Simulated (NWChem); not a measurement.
|  | SMILES | formula | geometry optimised at |
|---|---|---|---|
| A | [SiH3][SbH2] | SiSbH5 | PBE0/def2-SVP |
| B | [SiH3][BiH2] | SiBiH5 | PBE0/def2-SVP |
| C | [SiH3][AlH2] | AlSiH5 | PBE0/def2-SVP |
| D | N[SiH3] | SiNH5 | PBE0/def2-SVP |

Question: Rank by static isotropic polarisability, lowest first, as NWChem gives it at CAM-B3LYP/def2-SVPD; def2 core potentials past Kr.

Answer: D (38.3 bohr³), C (63.9 bohr³), A (78.2 bohr³), B (84.4 bohr³)
